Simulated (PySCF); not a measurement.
One of the candidates below gave these computed data.

All candidates are C3H6Se.

* Valence photoelectron: vertical ionisation energy: 8.22 eV [ΔSCF B3LYP/def2-SVPD]
* 13C NMR: chemical shifts (computed TMS as zero) by class: 297.0 (1 C), 45.9 (2 C) ppm [GIAO PBE0/pcSseg-1]
* UV, strongest line: among the 10 lowest singlet transitions: S2 at 5.08 eV (244 nm, f = 0.250) [TDDFT B3LYP/def2-SVPD]
* Triplet: lowest triplet excitation (Tamm–Dancoff): 1.73 eV [TDA B3LYP/def2-SVPD]
* Rotational structure: rotational constants A, B, C: 8.781, 3.037, 2.322 GHz [PBE0-D3(BJ)/def2-SVP]
* Couplings: largest of the computed one-bond spin–spin couplings (means over like bonds): 13C–1H +135.8 (×6), 13C–13C +40.1 (×2) Hz [B3LYP/pcJ-1 (pcSseg-1 on Se), spin–dipole term left out]

Electronic properties: PySCF, gas phase, density fitting. Levels stand in brackets. Geometry: PBE0-D3(BJ)/def2-SVP; no solvent, vibrations or thermal averaging. The calculation is non-relativistic and has no spin–orbit coupling, an omission that weighs most on selenium. Each NMR value is the plain mean over a class of atoms that symmetry, rotation or inversion makes alike.

Task: Which candidate is it?
A. `CC(C)=[Se]`
B. `C=C[Se]C`
C. `CCC=[Se]`
D. `C=CC[SeH]`
E. `C1C[Se]C1`

Result: A. It is `CC(C)=[Se]`. Numbering: `[CH3:1][C:2]([CH3:3])=[Se:4]`. 3 carbons fall into 2 classes; from least to most shielded: carbon bonded to 2 C and Se [C2] (297.0 ppm), methyl carbon [C1/C3] (45.9 ppm, 2 C). The couplings run between: +135.8 Hz, methyl carbon [C1] and its hydrogen (with 5 like pairs); +40.1 Hz, methyl carbon [C1] and carbon bonded to 2 C and Se [C2] (with 1 like pair). The first electron is taken from the HOMO, whose largest Löwdin shares are 0.79 on the selenium bonded to C and 0.11 on the carbon bonded to 2 C and Se. The optimised geometry has point group C2v and is an asymmetric top. NMR values of atoms bound to Se lack the spin–orbit term that these neighbours bring.

The others, at the same levels:
- `C=CC[SeH]` fails: it has 3 carbon classes against 2; its computed 13C shifts are 148.3 (1 C), 120.5 (1 C), 32.2 (1 C) ppm, rotational constant A is 18.194 GHz (against 8.781 GHz) and smallest rotational constant is 1.852 GHz (against 2.322 GHz).
- `C=C[Se]C` fails: its computed lowest triplet excitation (Tamm–Dancoff) is 3.78 eV (against 1.73 eV), strongest line among the 10 lowest singlet transitions is S2 at 5.29 eV (234 nm, f = 0.216) (against S2 at 5.08 eV) and rotational constant A is 8.028 GHz (against 8.781 GHz).
- `C1C[Se]C1` fails: its computed 13C shifts are 32.2 (1 C), 27.0 (2 C) ppm, lowest triplet excitation (Tamm–Dancoff) is 3.32 eV (against 1.73 eV) and strongest line among the 10 lowest singlet transitions is S4 at 5.85 eV (212 nm, f = 0.040) (against S2 at 5.08 eV).
- `CCC=[Se]` fails: it has 3 carbon classes against 2; its computed 13C shifts are 297.2 (1 C), 54.7 (1 C), 14.7 (1 C) ppm, rotational constant A is 22.570 GHz (against 8.781 GHz) and smallest rotational constant is 1.778 GHz (against 2.322 GHz).

Each candidate is one conformer, not necessarily the lowest. Dipoles, sizes and rotational constants follow the conformer. The torsions of the flexible species, by atom-mapped SMILES:
- `[CH2:1]=[CH:2][CH2:3][SeH:4]`: C1–C2–C3–Se4 -117°, H–Se4–C3–C2 58°
- `[CH2:1]=[CH:2][Se:3][CH3:4]`: C1–C2–Se3–C4 -1°
- `[CH3:1][CH2:2][CH:3]=[Se:4]`: C1–C2–C3–Se4 -125°

Run times: 12 timed runs behind this (inputs of 10 atoms) took 7.3 to 41 s of wall time each (median 23 s), on one thread of Arm Neoverse V2 (where recorded). For example: PBE0/pcSseg-1 NMR shielding (4 runs), 7.3 to 16 s each; PBE0-D3(BJ)/def2-SVP geometry optimisation (4 runs), 21 to 29 s each; TDDFT B3LYP/def2-SVPD (3 runs), 25 to 41 s each. This isn't a like-for-like benchmark. Some hosts were shared with other jobs.
